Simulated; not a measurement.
## Molecular dynamics of C3H8F2OSi

Input file:

```yaml
crystal:
  periodic: [false, false, false]
  atoms:
    - { symbol: C, position_ang: [-0.264012, -1.63511, -0.011927] }
    - { symbol: C, position_ang: [-0.198633, -0.083534, -0.225504] }
    - { symbol: C, position_ang: [0.725977, 0.265599, -1.442527] }
    - { symbol: F, position_ang: [-1.536518, 0.382096, -0.528808] }
    - { symbol: Si, position_ang: [0.214606, 0.919456, 1.385512] }
    - { symbol: O, position_ang: [-1.292892, 1.665858, 1.611897] }
    - { symbol: F, position_ang: [1.392433, 2.021196, 1.098673] }
    - { symbol: H, position_ang: [-0.598193, -2.14405, -0.930025] }
    - { symbol: H, position_ang: [0.732818, -2.0185, 0.254791] }
    - { symbol: H, position_ang: [-0.962124, -1.888834, 0.801155] }
    - { symbol: H, position_ang: [0.76647, 1.354143, -1.60446] }
    - { symbol: H, position_ang: [0.359026, -0.214088, -2.363765] }
    - { symbol: H, position_ang: [1.748682, -0.092035, -1.247593] }
    - { symbol: H, position_ang: [0.636359, 0.084895, 2.498702] }
    - { symbol: H, position_ang: [-1.745999, 1.33221, 0.733179] }
basis:
  gaussian: { orbitals: STO-3G }
hamiltonian:
  xc: b3lyp
  dispersion: d4
md:
  timestep: 1.0
  n_steps: 187
  ensemble: nve
  temperature: 300.0
  initial_velocities: maxwell_boltzmann
  seed: 787099
  masses: [{ species: H, mass: 3.016 }]
```

Launched with:

```bash
$ dft run input.yaml --threads 1 --pin off --max-ram 2048MiB --backend cpu --events-out ev --progress --plain --runs-dir out
```

It starts from a relaxed structure.

Output, in part (step lines, the closing report, with atoms numbered from 0):

```
md step     0: t =     0.00 fs  T =   300.0 K  F+E_penalty+E_count = -18363.95021937 eV  E_kin = 0.504114 eV  conserved = -18363.44610538 eV  (24 SCF iters)
[... lines left out ...]
Total energy: -18363.70064219 eV, -674.8535512373 hartree
Atom 0 at    -0.264551    -1.635874     0.001811 Å, force     0.842309    -0.591938     0.880902 eV/Å
Atom 1 at    -0.212976    -0.102937    -0.222143 Å, force    -0.167246     0.319012    -0.453533 eV/Å
Atom 2 at     0.596985     0.338217    -1.499438 Å, force    -0.239420     0.099596     0.327611 eV/Å
Atom 3 at    -1.597768     0.233225    -0.523379 Å, force     0.298723     0.755653     0.517835 eV/Å
Atom 4 at     0.253893     0.937537     1.392564 Å, force    -0.764068    -0.517734    -1.012201 eV/Å
Atom 5 at    -1.227929     1.738410     1.440306 Å, force     0.056890     0.955354     1.165325 eV/Å
Atom 6 at     1.504349     1.993597     1.289810 Å, force    -0.115734    -0.176850    -0.121615 eV/Å
Atom 7 at    -0.485191    -2.161306    -0.948420 Å, force    -0.360300    -0.028129     0.439980 eV/Å
Atom 8 at     0.733797    -1.977146     0.341655 Å, force    -0.164878    -0.063756    -0.126027 eV/Å
Atom 9 at    -0.977553    -1.881569     0.843105 Å, force     0.384890     0.086750    -1.136656 eV/Å
Atom 10 at     0.439296     1.422557    -1.644400 Å, force    -0.052986    -0.188311    -0.226939 eV/Å
Atom 11 at     0.271467    -0.218608    -2.393437 Å, force    -0.001679     0.122364     0.015097 eV/Å
Atom 12 at     1.669174     0.191211    -1.359077 Å, force     0.397589    -0.213816     0.071075 eV/Å
Atom 13 at     0.509328     0.009754     2.469887 Å, force     0.114198     0.029360     0.299001 eV/Å
Atom 14 at    -1.679914     1.378345     0.597588 Å, force    -0.228287    -0.587554    -0.639856 eV/Å
Dipole moment:     0.206169    -0.307142    -0.168268 e Å
```

The steps, from the saved trajectory:

```tsv
time (fs)	T (K)	potential energy less start (eV)	conserved less start (meV/atom)
0	300	0.000	0.00
6	179	0.206	0.16
12	151	0.253	0.20
18	122	0.302	0.19
24	97	0.343	0.14
30	143	0.265	0.08
36	143	0.267	0.13
42	128	0.291	0.19
48	135	0.280	0.19
54	155	0.246	0.11
60	118	0.307	0.13
66	202	0.166	0.08
72	162	0.236	0.22
78	178	0.207	0.19
84	198	0.172	0.08
90	128	0.291	0.11
96	115	0.312	0.14
102	91	0.355	0.21
108	119	0.307	0.17
114	145	0.263	0.14
120	196	0.176	0.06
126	168	0.224	0.13
132	164	0.232	0.19
138	134	0.282	0.23
144	187	0.192	0.09
150	191	0.184	0.05
156	125	0.297	0.18
162	132	0.285	0.18
168	97	0.344	0.18
174	140	0.271	0.09
180	124	0.297	0.13
186	143	0.266	0.12
```

The run went to its last step. The conserved energy stayed within 0.26 meV per atom of its start (net change 0.1 meV per atom), so the integration is sound. Over the second half the temperature averaged 0.47 of the 300 K drawn at the start: a run that starts near a minimum puts about half its kinetic energy into the potential. A run of 0.19 ps of so small a system gives no equilibrium averages. Limits of this set-up: minimal basis.

The same pairs are bonded in the first frame and the last. Pairs count as bonded within 1.25 times the sum of covalent radii (0.12 Å more for H–H).

Last frame:

```xyz
15
Properties=species:S:1:pos:R:3
C -0.265 -1.636 0.002
C -0.213 -0.103 -0.222
C 0.597 0.338 -1.499
F -1.598 0.233 -0.523
Si 0.254 0.938 1.393
O -1.228 1.738 1.440
F 1.504 1.994 1.290
H -0.485 -2.161 -0.948
H 0.734 -1.977 0.342
H -0.978 -1.882 0.843
H 0.439 1.423 -1.644
H 0.272 -0.219 -2.393
H 1.669 0.191 -1.359
H 0.509 0.010 2.470
H -1.680 1.378 0.598
```

The run took 13 min on 1 thread of Arm Neoverse V1, on a shared host, peak memory 0.13 GiB.
